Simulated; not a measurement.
Consider the formal exchange of groups at a B–C bond: `C[SiH2]CB(F)F` + `FBr` → `FB(F)Br` + `C[SiH2]CF`.

Calculated with an electronic-structure code (gas phase, PBE0-D4/def2-TZVP geometries, no zero-point term in ΔE). CBS: MP2 limit from def2 TZ/QZ plus the TZ coupled-cluster correction, frozen cores. DFT in def2-TZVPP. For Br outer-core shells are correlated without core-valence functions, which leaves a few kJ/mol of doubt a bond. Scalar relativity is left out up to krypton. Each species was taken in one conformer, which may not be the lowest.

`C[SiH2]CB(F)F`:

Z-matrix (Å, degrees):
```
C
Si 1 1.867
H 1 1.093 2 111.1
H 1 1.093 2 110.9 3 -120.0
H 1 1.092 2 110.7 3 120.1
C 2 1.891 1 111.1 3 60.3
H 2 1.489 1 110.4 3 -179.7
H 2 1.489 1 110.3 3 -60.4
B 6 1.543 2 112.1 1 -60.9
H 6 1.093 2 107.0 1 177.0
H 6 1.094 2 106.4 1 60.4
F 9 1.324 6 122.3 2 -92.0
F 9 1.326 6 121.9 2 85.6
```

`FBr`:

Cartesian coordinates in Å:
```
F 0.514 -0.468 0.534
Br -0.514 0.468 -0.534
```

`FB(F)Br`:

Cartesian coordinates in Å:
```
F 1.192 -0.680 0.206
B 0.067 -0.084 -0.097
F -0.447 -0.256 -1.289
Br -0.812 1.019 1.180
```

`C[SiH2]CF`:

```xyz
11

C     1.320   -0.533    0.690
Si    0.017   -0.412   -0.640
C    -1.338    0.813   -0.134
F    -0.779    2.062    0.135
H     2.129   -1.202    0.387
H     0.895   -0.914    1.621
H     1.748    0.452    0.888
H     0.615    0.039   -1.926
H    -0.656   -1.724   -0.864
H    -1.863    0.478    0.768
H    -2.086    0.940   -0.924
```

```tsv
level	ΔE (kJ/mol)
r2SCAN-D4	-170.5
PBE	-160.2
HF/def2-TZVPP	-194.7
MP2/def2-TZVPP	-178.8
SCS-MP2/def2-TZVPP	-173.7
CCSD/def2-TZVPP	-174.7
MP2/def2-QZVPP	-176.5
CCSD/CBS(def2)	-173.6
```

(1) What does CCSD(T)/CBS give? (An estimate is asked.)

Largest T1 diagnostic among the species: 0.012.

Answers

(1) The calculation gave: -170.1 kJ/mol. The listed levels differ from it by -0.4, 9.9, -24.6, -8.7, -3.6, -4.6, -6.4, -3.5 kJ/mol.

From PBE to PBE0 (25 % exact exchange), in def2-TZVPP and without D4, ΔE moves by −10.4 kJ/mol. The D4 term adds +3.8 kJ/mol with B3LYP and +2.5 kJ/mol with PBE0; it sums over pairs of atoms, weighted by their polarisabilities, and B3LYP, whose exchange is more repulsive, gets the larger term.

B3LYP here is the variant with VWN-RPA as its local correlation; programs differ in this.

CCSD(T)/CBS has its own doubt, a few kJ/mol and more with outer-core shells, so smaller differences from it don't rank the levels.

Wall times of runs on species here (2 to 13 atoms): PBE0-D4/def2-TZVPP single point (4 runs), 0.45 to 3.8 s each on 2 to 4 threads, plus one NVIDIA H100 GPU for one of the runs; r2SCAN-D4/def2-TZVPP single point (4 runs), 0.9 to 7 s each on 2 to 4 threads, plus one NVIDIA H100 GPU for one of the runs; CCSD(T)/def2-TZVPP single point (4 runs), 1.4 s to 8.8 min each on 2 to 4 threads, plus one NVIDIA H100 GPU for one of the runs; PBE0-D4/def2-TZVP vibrational analysis (3 runs), 7 s to 3.1 min each on 2 to 4 threads. They ran on various AMD EPYC and Arm Neoverse processors. The hosts and some GPUs were shared, and the program was a development build.
